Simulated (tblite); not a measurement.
Method: GFN2-xTB as coded in tblite; computed harmonic values from a numerical Hessian at the method's own geometry, unscaled. Against measured fundamentals such values can be off by several per cent, at times by over 20. One conformer each. Thermal functions are those of the rigid rotor and harmonic oscillator, without mixing of conformers.

Problem. Order these by their zero-point energy, highest first (kJ/mol).
A. `Clc1cncc2ccccc12`
B. `O=C(Cl)[C@]1(CC1(C)C)F`
C. `FC(F)c1ccc([S-])s1`
D. `C=C/C(C#N)=C\F`
E. `c1c(NNC)ccc(c1)F`
F. `C#Cc1cc(C=C)cs1`
G. `CC/C(C)=C(/C)C(Cl)Cl`

Solution. G (450.3), E (391.0), B (334.0), A (319.3), F (277.3), D (194.8), C (174.2).

| SMILES | atoms | mass (u) | symmetry number | modes under 300 cm⁻¹ | ZPE (kJ/mol) | S translation (J/(mol K)) | S rotation | S vibration | S | Cp |
| --- | --- | --- | --- | --- | --- | --- | --- | --- | --- | --- |
| CC/C(C)=C(/C)C(Cl)Cl | 21 | 166.03 | 1 | 11 | 450.3 | 172.6 | 127.4 | 160.0 | 460.1 | 179.8 |
| CNNc1ccc(F)cc1 | 19 | 140.07 | 1 | 5 | 391.0 | 170.5 | 124.2 | 105.1 | 399.8 | 158.5 |
| CC1(C)C[C@]1(F)C(=O)Cl | 17 | 150.02 | 1 | 7 | 334.0 | 171.3 | 123.2 | 112.7 | 407.2 | 157.2 |
| Clc1cncc2ccccc12 | 17 | 163.02 | 1 | 4 | 319.3 | 172.4 | 126.9 | 79.6 | 378.9 | 146.8 |
| C#Cc1cc(C=C)cs1 | 15 | 134.02 | 1 | 5 | 277.3 | 169.9 | 123.6 | 95.4 | 388.9 | 147.4 |
| C=C/C(C#N)=C\F | 11 | 97.03 | 1 | 4 | 194.8 | 165.9 | 116.1 | 66.8 | 348.8 | 110.8 |
| FC(F)c1ccc([S-])s1 | 12 | 164.96 | 1 | 6 | 174.2 | 172.5 | 125.7 | 97.7 | 395.9 | 135.5 |

Entropies and Cp are for 298.15 K and 1 bar.

Timing: 4 of the runs behind this (GFN2-xTB harmonic vibrations; inputs of 12 to 21 atoms) took 0.36 to 1.1 s of wall time each, on one thread of Arm Neoverse V1 or Arm Neoverse V2. The hosts were shared with other jobs, which can slow a run.
